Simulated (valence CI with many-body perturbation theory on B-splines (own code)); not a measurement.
# At LXXIX: E2, E3, M1, M2 decay

Level of theory: configuration interaction combined with many-body perturbation theory (CI+MBPT): five valence electrons over a frozen Dirac-Fock core [He], radial functions for each j: 11 s, 11 p, 10 d, 8 f, 5 g, 2 h, with the one-electron correlation potential Σ1 (screened to all orders), the two-electron term Σ2, the three-electron term Σ3, Breit, model QED; selected single and double excitations, second order for the rest, scaled by the run's own slope (own B-spline code, finite nucleus).

The last digits are not significant, and no measured levels were compared; by estimate large intervals hold to a few tenths of a per cent, small ones and those within an open d or f shell to about a per cent. Among the levels kept, up to 7900 cm⁻¹ of a level comes from second order outside the variational space, and about a tenth of that is noise between levels of different J, which matters for small intervals.

Lines 51 to 100 of 120 in falling wavelength, among levels below 18930 eV, chosen from the decays that carry over 1 % of a level's rate. Wavelengths and rates use the calculated energies. Electric multipoles are in the length gauge with retardation, E1 and E2 with the static RPA response of the core. M1 uses the relativistic operator with retardation. Weak lines are less certain than strong ones. Lines between different terms over intervals too small for the method are left out, as are lines whose strength nearly cancels.

Levels are named by their leading jj configuration (3d3/2^4 stands for four electrons in 3d with j = 3/2), which in mixed levels can hold well under half, so a name can repeat and another be missing. Letters in brackets count levels of one name in rising energy.

```tsv
λ vac (nm)	Upper	Lower	Type	A (s⁻¹)	Branch %
0.09895	(2s^2 2p3/2^2 3p3/2) J=5/2	(2s^2 2p3/2^3) J=3/2	E2	1.35e+12	7.0
0.09895	(2s^2 2p1/2 2p3/2 3p3/2) J=1/2 [a]	(2s^2 2p1/2 2p3/2^2) J=5/2	E2	5.97e+11	4.8
0.09894	(2s^2 2p3/2^2 3p3/2) J=1/2	(2s^2 2p3/2^3) J=3/2	E2	1.23e+12	5.9
0.09891	(2s^2 2p1/2 2p3/2 3p3/2) J=3/2 [a]	(2s^2 2p1/2 2p3/2^2) J=5/2	E2	1.66e+12	13.7
0.09890	(2s^2 2p1/2^2 3p3/2) J=3/2	(2s^2 2p1/2^2 2p3/2) J=3/2	E2	3.25e+12	33.2
0.09887	(2s^2 2p1/2 2p3/2 3p3/2) J=7/2	(2s^2 2p1/2 2p3/2^2) J=5/2	E2	2.32e+12	19.5
0.09881	(2s^2 2p1/2 2p3/2 3p3/2) J=5/2 [a]	(2s^2 2p1/2 2p3/2^2) J=3/2	E2	2.04e+12	19.4
0.09877	(2s^2 2p1/2 2p3/2 3p3/2) J=1/2 [a]	(2s^2 2p1/2 2p3/2^2) J=3/2	E2	2.07e+12	16.7
0.09873	(2s^2 2p1/2 2p3/2 3p3/2) J=3/2 [a]	(2s^2 2p1/2 2p3/2^2) J=3/2	E2	7.45e+11	6.1
0.09869	(2s^2 2p1/2 2p3/2 3p3/2) J=7/2	(2s^2 2p1/2 2p3/2^2) J=3/2	E2	2.62e+11	2.2
0.09866	(2s^2 2p1/2 2p3/2 3p3/2) J=3/2 [b]	(2s^2 2p1/2 2p3/2^2) J=5/2	E2	1.42e+11	1.5
0.09846	(2s^2 2p3/2^2 3p3/2) J=3/2 [a]	(2s^2 2p3/2^3) J=3/2	E2	4.29e+12	18.5
0.09836	(2s^2 2p1/2 2p3/2 3p3/2) J=1/2 [b]	(2s^2 2p1/2 2p3/2^2) J=5/2	E2	4.41e+12	26.2
0.09821	(2s^2 2p3/2^2 3p3/2) J=3/2 [b]	(2s^2 2p3/2^3) J=3/2	E2	2.98e+11	1.5
0.09818	(2s^2 2p1/2 2p3/2 3p3/2) J=1/2 [b]	(2s^2 2p1/2 2p3/2^2) J=3/2	E2	2.14e+12	12.7
0.09805	(2s 2p1/2^2 2p3/2 3p3/2) J=1/2 [b]	(2s 2p1/2^2 2p3/2^2) J=5/2	E2	1.18e+12	1.3
0.09681	(2s 2p1/2^2 2p3/2 3d5/2) J=9/2	(2s 2p1/2^2 2p3/2^2) J=5/2	M2	2.34e+11	49.6
0.09681	(2s 2p1/2^2 2p3/2 3d5/2) J=9/2	(2s 2p1/2^2 2p3/2^2) J=5/2	E3	1.50e+10	3.2
0.09654	(2s^2 2p3/2^2 3d5/2) J=7/2	(2s^2 2p3/2^3) J=3/2	M2	3.35e+11	6.2
0.09645	(2s^2 2p1/2 2p3/2 3d5/2) J=9/2	(2s^2 2p1/2 2p3/2^2) J=5/2	M2	2.34e+11	47.3
0.09645	(2s^2 2p1/2 2p3/2 3d5/2) J=9/2	(2s^2 2p1/2 2p3/2^2) J=5/2	E3	1.54e+10	3.1
0.08173	(2s 2p1/2 2p3/2^2 3p3/2) J=7/2 [a]	(2s 2p1/2^2 2p3/2^2) J=5/2	E2	9.11e+11	1.4
0.08168	(2s^2 2p3/2^2 3d5/2) J=9/2	(2s 2p1/2^2 2p3/2^2) J=5/2	E2	2.46e+10	1.0
0.08166	(2s^2 2p3/2^2 3d5/2) J=7/2	(2s 2p1/2^2 2p3/2^2) J=5/2	E2	2.16e+11	4.0
0.08155	(2s 2p1/2 2p3/2^2 3p3/2) J=1/2 [b]	(2s 2p1/2^2 2p3/2^2) J=3/2	E2	2.35e+12	2.4
0.08146	(2s 2p1/2 2p3/2^2 3p3/2) J=5/2 [d]	(2s 2p1/2^2 2p3/2^2) J=1/2	E2	1.62e+12	1.1
0.08145	(2s 2p1/2 2p3/2^2 3p3/2) J=9/2	(2s 2p1/2^2 2p3/2^2) J=5/2	E2	3.52e+12	17.4
0.08143	(2s^2 2p1/2 2p3/2 3p3/2) J=5/2 [a]	(2s^2 2p1/2^2 2p3/2) J=3/2	E2	7.36e+11	7.0
0.08143	(2s^2 2p1/2 2p3/2 3p3/2) J=5/2 [a]	(2s^2 2p1/2^2 2p3/2) J=3/2	M1	1.14e+11	1.1
0.08141	(2s^2 2p1/2 2p3/2 3p3/2) J=1/2 [a]	(2s^2 2p1/2^2 2p3/2) J=3/2	E2	1.57e+12	12.6
0.08139	(2s 2p1/2 2p3/2^2 3p3/2) J=5/2 [e]	(2s 2p1/2^2 2p3/2^2) J=1/2	E2	1.81e+12	1.3
0.08138	(2s^2 2p1/2 2p3/2 3p3/2) J=3/2 [a]	(2s^2 2p1/2^2 2p3/2) J=3/2	E2	3.02e+12	24.8
0.08135	(2s^2 2p1/2 2p3/2 3p3/2) J=7/2	(2s^2 2p1/2^2 2p3/2) J=3/2	E2	3.31e+12	27.8
0.08121	(2s^2 2p1/2 2p3/2 3p3/2) J=3/2 [b]	(2s^2 2p1/2^2 2p3/2) J=3/2	E2	2.11e+11	2.3
0.08121	(2s^2 2p1/2 2p3/2 3p3/2) J=3/2 [b]	(2s^2 2p1/2^2 2p3/2) J=3/2	M1	1.30e+11	1.4
0.08116	(2s^2 2p1/2 2p3/2 3p3/2) J=5/2 [b]	(2s^2 2p1/2^2 2p3/2) J=3/2	E2	2.56e+12	22.1
0.08115	(2s^2 2p3/2^2 3p3/2) J=3/2 [a]	(2s^2 2p1/2 2p3/2^2) J=1/2	E2	5.53e+11	2.4
0.08113	(2s^2 2p3/2^2 3p3/2) J=7/2	(2s^2 2p1/2 2p3/2^2) J=5/2	E2	1.51e+12	8.4
0.08113	(2s^2 2p3/2^2 3p3/2) J=5/2	(2s^2 2p1/2 2p3/2^2) J=5/2	E2	2.61e+12	13.5
0.08112	(2s^2 2p3/2^2 3p3/2) J=1/2	(2s^2 2p1/2 2p3/2^2) J=5/2	E2	3.80e+12	18.1
0.08101	(2s^2 2p3/2^2 3p3/2) J=7/2	(2s^2 2p1/2 2p3/2^2) J=3/2	E2	2.66e+12	14.8
0.08101	(2s^2 2p1/2 2p3/2 3p3/2) J=1/2 [b]	(2s^2 2p1/2^2 2p3/2) J=3/2	E2	1.63e+12	9.7
0.08101	(2s^2 2p3/2^2 3p3/2) J=5/2	(2s^2 2p1/2 2p3/2^2) J=3/2	E2	1.46e+12	7.5
0.08098	(2s^2 2p3/2^2 3p3/2) J=3/2 [b]	(2s^2 2p1/2 2p3/2^2) J=1/2	E2	3.55e+12	18.4
0.08080	(2s^2 2p3/2^2 3p3/2) J=3/2 [a]	(2s^2 2p1/2 2p3/2^2) J=5/2	E2	2.95e+12	12.7
0.08068	(2s^2 2p3/2^2 3p3/2) J=3/2 [a]	(2s^2 2p1/2 2p3/2^2) J=3/2	E2	5.51e+11	2.4
0.08062	(2s^2 2p3/2^2 3p3/2) J=3/2 [b]	(2s^2 2p1/2 2p3/2^2) J=5/2	E2	4.65e+11	2.4
0.07971	(2s^2 2p1/2 2p3/2 3d5/2) J=9/2	(2s^2 2p1/2^2 2p3/2) J=3/2	E3	4.14e+10	8.4
0.07951	(2s^2 2p3/2^2 3d5/2) J=9/2	(2s^2 2p1/2 2p3/2^2) J=5/2	M2	1.80e+11	7.4
0.07949	(2s^2 2p3/2^2 3d5/2) J=7/2	(2s^2 2p1/2 2p3/2^2) J=5/2	M2	1.11e+11	2.1
```

Timing: the calculation behind this took 1.9 min of wall time on one thread of Arm Neoverse V2. The host was shared, so the time is rough.
